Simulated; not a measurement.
Ideal-gas functions of CH₅NOSi, SMILES `N[SiH2]C=O` at 800 K and 1 bar, from a frequency run at PBE0-D4/def2-TZVP.

Molar mass 75.14 g/mol, point group C1 (symmetry number 1), electronic degeneracy 1, moments of inertia 46.948, 114.986, 156.048 u Å². Harmonic wavenumbers (cm⁻¹, unscaled): 106, 163, 176, 268, 411, 452, 614, 706, 769, 888, 915, 929, 989, 1390, 1559, 1772, 2179, 2200, 2839, 3609, 3727.

Use S(trans) = R[1.5 ln M + 2.5 ln T − 1.1517]; rotational temperatures θ = 24.2544 K / I; S(rot) = R[ln(√π/σ · √(T³/θAθBθC)) + 1.5]; for each mode x = 1.438777 ν̃/T, S = R[x/(eˣ − 1) − ln(1 − e⁻ˣ)] and H = RT x/(eˣ − 1); 1 cm⁻¹ = 0.0119627 kJ/mol; R = 8.31446 J/(mol·K).

Q: By hand: the entropy, in J/(mol·K).

A: Translation 183.2. Rotation: θ = 0.5166, 0.2109, 0.1554 K, giving 117.6. Vibration, mode by mode: 22.11, 18.55, 17.91, 14.46, 11.01, 10.26, 7.90, 6.87, 6.25, 5.25, 5.05, 4.95, 4.54, 2.57, 2.02, 1.49, 0.83, 0.80, 0.31, 0.09, 0.08, in all 143.3. Electronic 0.0. Sum 444.1 J/(mol·K).

Q: By hand: H − E and G − E in kJ/mol, counted from the electronic energy.

A: Zero-point energy ½ × 26661 × 0.0119627 = 159.5; thermal vibration 56.7; translation, rotation and pV give 4 RT = 26.6. H − E = 242.8 kJ/mol, and G − E = 242.8 − 800 × 444.1/1000 = -112.5 kJ/mol.

Vibration gives 32 % of the entropy, 22.1 J/(mol·K) of it from the mode under 150 cm⁻¹: soft modes count most, and the harmonic formula is weakest for them. The sum counts one conformer and one mirror image; others add a mixing term.

Wall-clock times of runs on this molecule (9 atoms): PBE0-D4/def2-TZVP relaxation, 37 s; PBE0-D4/def2-TZVP vibrational analysis, 1.9 min. They ran on 2 threads of Arm Neoverse V1. The hosts were shared with other jobs. The program was a development build.
